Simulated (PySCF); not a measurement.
Inner-shell spinors of the heavy atoms in SMILES [O+]#[C-]->[W](<-[C-]#[O+])(<-[C-]#[O+])(<-[C-]#[O+])(<-[C-]#[O+])<-[C-]#[O+], C6O6W

Bonds: W1-C2 2.072 Å, W1-C4 2.072 Å, W1-C6 2.073 Å, W1-C8 2.072 Å, W1-C10 2.072 Å, W1-C12 2.073 Å, C2-O3 1.142 Å, C4-O5 1.142 Å, C6-O7 1.142 Å, C8-O9 1.142 Å, C10-O11 1.142 Å, C12-O13 1.142 Å.

Level of theory for the core levels: B3LYP/pcJ-1 (dyall-v2z on W), isolated molecule, finite nuclei, PBE0-D3(BJ)/def2-SVP geometry (PySCF integrals, density fitting).

Spinor energies are not binding energies: they lack relaxation and carry the functional's self-interaction error, while the splittings of deep shells compare well with spectra.

Q: List the spinor energies −ε of W1 between 25 eV and 9 keV with their spin–orbit splittings (2c X2C, spin–orbit coupling included (SNSO)).

A: 
```json
{"shell": "3s", "−ε (eV)": "2775.8", "splitting (eV)": ""}
{"shell": "3p1/2", "−ε (eV)": "2540.8", "splitting (eV)": "293.14"}
{"shell": "3p3/2", "−ε (eV)": "2247.6", "splitting (eV)": ""}
{"shell": "3d3/2", "−ε (eV)": "1852.7", "splitting (eV)": "63.49"}
{"shell": "3d5/2", "−ε (eV)": "1789.2", "splitting (eV)": ""}
{"shell": "4s", "−ε (eV)": "578.6", "splitting (eV)": ""}
{"shell": "4p1/2", "−ε (eV)": "480.8", "splitting (eV)": "68.26"}
{"shell": "4p3/2", "−ε (eV)": "412.5", "splitting (eV)": ""}
{"shell": "4d3/2", "−ε (eV)": "251.85", "splitting (eV)": "12.71"}
{"shell": "4d5/2", "−ε (eV)": "239.14", "splitting (eV)": ""}
{"shell": "4f5/2", "−ε (eV)": "36.92", "splitting (eV)": "2.26"}
{"shell": "4f7/2", "−ε (eV)": "34.66", "splitting (eV)": ""}
{"shell": "5s", "−ε (eV)": "81.51", "splitting (eV)": ""}
{"shell": "5p1/2", "−ε (eV)": "52.09", "splitting (eV)": "9.81"}
{"shell": "5p3/2", "−ε (eV)": "42.28", "splitting (eV)": ""}
```

Run time: the B3LYP/pcJ-1 W:dyall-v2z NMR shielding run behind this (13 atoms in its input) took 18 min (wall time) on 2 threads of Intel Xeon Platinum 8375C, with a peak memory of 4.7 GiB. The host was shared, so the time is rough.
